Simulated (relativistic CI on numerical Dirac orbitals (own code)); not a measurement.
**Forbidden lines of Rn LXXXIII**

Computed by Dirac-Coulomb-Breit CI, orbitals from a KLI potential per configuration, model QED (radiative potential, 1s self-energy scaled to tabulated hydrogen-like ionisation energies), unscaled Slater integrals (own radial code, finite nucleus).

Configuration list (outside the closed core 1s2): 2s², 2s2p, 2p², 2p3s, 2p3p, 2s3s, 2s3p, 2s3d, 2s4s, 2s4p, 2s4d, 2s4f, 2s5s, 2s5p, 3s², 2s5d, 2s5f, 2s5g, 3s3p, 3p². Levels of other configurations are missing.

| λ vac (Å) | Lower | Upper | Type | A (s⁻¹) | gf | Branching (%) |
| --- | --- | --- | --- | --- | --- | --- |
| 0.5293 | 2s2p ³P°1 [3] | 2s5f ³F°3 [59] | E2 | 1.03e+13 | 3.03e-03 | 2.8 |
| 0.5824 | 2s2p ³P°1 [3] | 2s4f ³F°3 [45] | E2 | 1.48e+13 | 5.28e-03 | 2.1 |
| 0.6045 | 2s2p ³P°2 [5] | 2s5f ³F°4 [61] | E2 | 1.27e+13 | 6.28e-03 | 3.6 |
| 0.6078 | 2s2p ¹P°1 [6] | 2s5f ¹F°3 [63] | E2 | 1.08e+13 | 4.19e-03 | 3.1 |
| 0.6740 | 2s2p ³P°2 [5] | 2s4f ³F°4 [47] | E2 | 1.88e+13 | 1.16e-02 | 2.8 |
| 0.6781 | 2s2p ¹P°1 [6] | 2s4f ¹F°3 [48] | E2 | 1.59e+13 | 7.69e-03 | 2.4 |
| 0.7536 | 2s2p ³P°0 [2] | 2s3p ³P°2 [19] | E2 | 1.87e+12 | 7.97e-04 | 11.8 |
| 0.7554 | 2s2p ³P°1 [3] | 2s3p ³P°2 [19] | E2 | 2.90e+12 | 1.24e-03 | 18.3 |
| 0.9202 | 2s2p ³P°2 [5] | 2s3p ³P°2 [19] | E2 | 2.82e+12 | 1.79e-03 | 17.8 |
| 0.9279 | 2s2p ¹P°1 [6] | 2s3p ³P°2 [19] | E2 | 1.12e+12 | 7.22e-04 | 7.1 |
| 0.9847 | 2s2p ³P°2 [5] | 2s3p ³P°0 [14] | E2 | 7.93e+12 | 1.15e-03 | 95.1 |
| 0.9934 | 2s2p ¹P°1 [6] | 2s3p ³P°0 [14] | M1 | 3.13e+11 | 4.64e-05 | 3.8 |
| 4.2177 | 2s2p ³P°1 [3] | 2s2p ³P°2 [5] | M1 | 1.14e+11 | 1.51e-03 | 98.1 |

Terms are leading LS components. Brackets give the number of a level in order of energy, since labels repeat. The list gives strong lines, with weight on those to low levels, among the lowest 66 of 76 levels, so that lines to higher ones, which can be the strongest, are missing. Levels whose partners in the same complex of configurations lie outside the list can be far off, and so can their lines. Rates are taken at the computed energies, electric ones in the length gauge.

At this charge energies of transitions that change n are usually good to better than 1 %, and those within a shell (Δn = 0) to a few per cent.

LS names give the leading component of a level, which can be under half, so a name can repeat, a term be missing and a line seem to break the LS rules.

The calculation behind this took 1.4 s on one thread (processor not recorded).
